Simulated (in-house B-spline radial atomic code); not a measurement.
Spin-orbit splittings of orbital energies (j = l + 1/2 less j = l - 1/2) and ratios of mean radii (lower j over upper j) along the 75-electron series, configuration [Xe] 4f14 5d7. Computed with a radial B-spline atomic code at the basis-set limit: Dirac-Hartree-Fock, average of the configuration, finite nuclei.

| ion | Z | splitting of 4d (eV) | radius ratio of 4d | splitting of 5d (eV) | radius ratio of 5d | splitting of 5p (eV) | radius ratio of 5p |
| --- | --- | --- | --- | --- | --- | --- | --- |
| Ir2+ | 77 | 16.338 | 0.97713 | 1.3233 | 0.96628 | 14.169 | 0.92151 |
| Pt3+ | 78 | 17.555 | 0.97675 | 1.6414 | 0.96972 | 15.813 | 0.92224 |
| Au4+ | 79 | ? | ? | ? | ? | ? | ? |
| Hg5+ | 80 | 20.216 | 0.97596 | 2.3716 | 0.97313 | 19.628 | 0.92306 |
| Tl6+ | 81 | 21.667 | 0.97556 | 2.783 | 0.97404 | 21.802 | 0.92313 |
| Pb7+ | 82 | 23.202 | 0.97515 | 3.2264 | 0.97468 | 24.161 | 0.923 |
| Bi8+ | 83 | ? | ? | ? | ? | ? | ? |
| Po9+ | 84 | 26.536 | 0.97431 | 4.2142 | 0.97543 | 29.459 | 0.92223 |
| At10+ | 85 | 28.342 | 0.97388 | 4.7613 | 0.97563 | 32.417 | 0.92163 |
| Rn11+ | 86 | ? | ? | ? | ? | ? | ? |
| Fr12+ | 87 | 32.246 | 0.973 | 5.9692 | 0.97578 | 38.995 | 0.92006 |
| Ra13+ | 88 | 34.352 | 0.97254 | 6.6331 | 0.97577 | 42.638 | 0.91911 |
| Ac14+ | 89 | 36.565 | 0.97207 | 7.339 | 0.97571 | 46.535 | 0.91806 |
| Th15+ | 90 | 38.888 | 0.9716 | 8.0885 | 0.97561 | 50.694 | 0.91693 |
| Pa16+ | 91 | 41.325 | 0.97112 | 8.8834 | 0.97547 | 55.134 | 0.9157 |

Fill in the row of Au4+.

splitting of 4d (eV): 18.847; radius ratio of 4d: 0.97636; splitting of 5d (eV): 1.9912; radius ratio of 5d: 0.97178; splitting of 5p (eV): 17.632; radius ratio of 5p: 0.92276.

Fill in the row of Bi8+.

splitting of 4d (eV): 24.824; radius ratio of 4d: 0.97474; splitting of 5d (eV): 3.7031; radius ratio of 5d: 0.97513; splitting of 5p (eV): 26.71; radius ratio of 5p: 0.9227.

Fill in the row of Rn11+.

splitting of 4d (eV): 30.244; radius ratio of 4d: 0.97344; splitting of 5d (eV): 5.3458; radius ratio of 5d: 0.97574; splitting of 5p (eV): 35.591; radius ratio of 5p: 0.9209.

With what power of Z does the column «splitting of 5d (eV)» change over this range?

A fit of the logarithm of its size against log Z from Z = 77 to 91 has slope 11.13. An unscreened hydrogenic electron would give 4 at low Z; screening and relativity both raise the apparent power.

Run times: 15 timed runs behind this took 1.2 to 4 s of wall time each (median 1.5 s), on one thread (processor not recorded).
